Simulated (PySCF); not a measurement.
A side-by-side comparison of computed properties.

First species: H11N3Si3.
Numbering: `[NH2:1][SiH:2]([NH2:3])[N:4]([SiH3:5])[SiH3:6]` (hydrogens: H7, H8 on N1; H9 on Si2; H10, H11 on N3; H12, H13, H14 on Si5; H15, H16, H17 on Si6)

Structure used (GFN2-xTB), in Å, numbered top down from 1:
```
atom  x, y, z in Å
N1    -1.5091    1.6949   -0.1838
Si2   -0.7420    0.3176   -0.8712
N3    -1.8497   -0.9995   -1.0456
N4     0.6567   -0.0467    0.1231
Si5    1.4412    1.2265    1.0130
Si6    1.1747   -1.6996    0.2128
H7    -2.4063    1.9553   -0.5556
H8    -1.4941    1.8177    0.8140
H9    -0.3175    0.6551   -2.2289
H10   -2.3572   -1.3020   -0.2286
H11   -1.5231   -1.8107   -1.5441
H12    1.3647    2.4593    0.2360
H13    0.7783    1.3989    2.3167
H14    2.8320    0.8298    1.2323
H15    1.1558   -2.2735   -1.1366
H16    0.2648   -2.4761    1.0692
H17    2.5239   -1.7349    0.7673
```

Second species: C3H4F3NSi.
SMILES: `N#C[Si@@H](CF)C(F)F`

Levels: B3LYP/def2-SVPD for dipole moment, HOMO energy, LUMO energy, HOMO–LUMO gap, static isotropic polarisability and electronic spatial extent ⟨r²⟩ about the centre of nuclear charge; TDDFT B3LYP/def2-SVPD for lowest singlet excitation; TDA B3LYP/def2-SVPD for lowest triplet excitation (Tamm–Dancoff); GFN2-xTB for rotational constant A and rotational constant C. Geometries: GFN2-xTB. Each structure is a single optimised conformer of the isolated species, non-relativistic unless stated. Electronic properties by PySCF.

The conformers computed, where there is a choice (atom-mapped SMILES and torsion angles):
- `[NH2:1][SiH:2]([NH2:3])[N:4]([SiH3:5])[SiH3:6]`: N1–Si2–N4–Si5 -27°, H–N1–Si2–N3 -46°, H–N1–Si2–N3 92°, H–N3–Si2–N1 -54°, H–N3–Si2–N1 173°
- `[N:1]#[C:2][Si@@H:3]([CH2:4][F:5])[CH:6]([F:7])[F:8]`: C2–Si3–C4–F5 -69°, C2–Si3–C6–F7 -134°

(1) Which of the two has the higher ⟨r²⟩, and by how much?

(2) Which of the two has the higher static isotropic polarisability, and by how much?

(3) Which of the two has the higher rotational constant C, and by how much?

(4) Which of the two has the higher dipole moment, and by how much?

(5) Which has the higher S1 energy?

(6) Which has the higher rotational constant A?

(7) Which has the higher LUMO energy?

(8) Which of the two has the higher HOMO energy, and by how much?

Results:

(1) The second: 1313 bohr² against 1246 bohr², a difference of 67 bohr².

(2) The first: 100.3 au against 67.8 au, a difference of 32.5 au.

(3) The first: 0.984 GHz against 0.814 GHz, a difference of 0.170 GHz.

(4) The second: 2.30 D against 1.54 D, a difference of 0.76 D.

(5) The second: 6.63 eV against 6.02 eV, a difference of 0.61 eV.

(6) The first: 2.088 GHz against 1.848 GHz, a difference of 0.240 GHz.

(7) The first: -0.12 eV against -1.48 eV, a difference of 1.36 eV.

(8) The first: -7.14 eV against -9.00 eV, a difference of 1.86 eV.

On the first: The polarisability is 14.87 Å³ as a volume (1 au = 0.148185 Å³), or 1.36 au for each of the 74 electrons. The principal polarisabilities are 86.9, 105.8 and 108.3 au; their mean is the isotropic value.

On the second: In atomic units the dipole is 0.90 e·bohr (1 au = 2.5417 D). The vertical singlet–triplet gap S1 − T1 is 0.83 eV (TDDFT singlet less Tamm–Dancoff triplet; S1: HOMO→LUMO, weight 0.58, beside HOMO→LUMO+1, weight 0.31; T1: HOMO→LUMO, weight 0.42, beside HOMO−4→LUMO, weight 0.22).

Time and hardware: of two timed runs behind this (TDDFT B3LYP/def2-SVPD; inputs of 12 to 17 atoms), the shorter took 38 s of wall time and the longer 85 s, on one thread of Arm Neoverse V1 or Intel Xeon at 2.5 GHz. The hosts were shared with other jobs, which can slow a run.
